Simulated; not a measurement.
# 1,2-elimination

Start structure (CH$_{5}$BFNO, singlet), relaxed at PBE0-D4/def2-TZVP:

B1  (-0.456, 0.335, -0.465)
O2  (0.307, -0.635, 0.105)
C3  (1.048, -0.365, 1.277)
N4  (-1.192, 0.075, -1.627)
H5  (-1.184, -0.822, -2.075)
F6  (-0.510, 1.561, 0.087)
H7  (1.566, -1.283, 1.556)
H8  (0.397, -0.060, 2.101)
H9  (1.788, 0.422, 1.109)
H10  (-1.763, 0.771, -2.069)
(Å)

The step: CH₅BFNO ([CH3][O][B]([NH2])[F]) → BNHF ([NH][B][F]) + CH₄O ([CH3][OH]) (still joined by a long B–O bond); bonds formed: O2–H5; bonds broken: N4–H5; bonds weakened to dative contacts: B1–O2. Computed with an electronic-structure code (basis: def2-TZVPP and def2-QZVPP); correlated methods freeze the cores. Extrapolation: Hartree–Fock as exp(−7.88 √X), correlation as X^−2.97. Energies below are by CCSD(T) at an estimated basis limit (MP2 extrapolated from triple and quadruple zeta, plus CCSD(T) − MP2 in triple zeta).

Problem. What are the electronic barrier and the energy of the step, from the start structure to the end structure? (An estimate is asked for; the value comes from the calculation.)

Solution. By the calculation: Barrier 287.4 kJ/mol; step energy 269.5 kJ/mol (uphill); reverse barrier, their difference, 17.9 kJ/mol. Barrier and step energy count from the start structure, the reverse barrier from the end structure.

The saddle point: One imaginary mode of 958i cm⁻¹.
```
 pair  start (Å)  saddle (Å)  end (Å)
O2–H5       2.65        1.10     0.98
B1–O2       1.36        1.54     1.59
N4–H5       1.00        1.52     2.07
```

Zero-point energy (harmonic, PBE0-D4): ZPE is 201.8 kJ/mol at the start and 189.9 kJ/mol at the saddle, so the barrier goes from 287.4 to 275.5 kJ/mol.

T1 diagnostic: at most 0.014.

Labels in which every atom is bracketed show which atoms are joined, not bond orders.

For scale, one of the runs: CCSD(T)/def2-TZVPP, 225 basis functions, launched by `dft run in.yaml --threads 4 --pin off --events-out ev --progress --plain --max-ram 9574MiB`. Hardware: 4 CPU threads of an Arm Neoverse V1, shared host. Wall time 90 s; peak host memory 4 GiB.
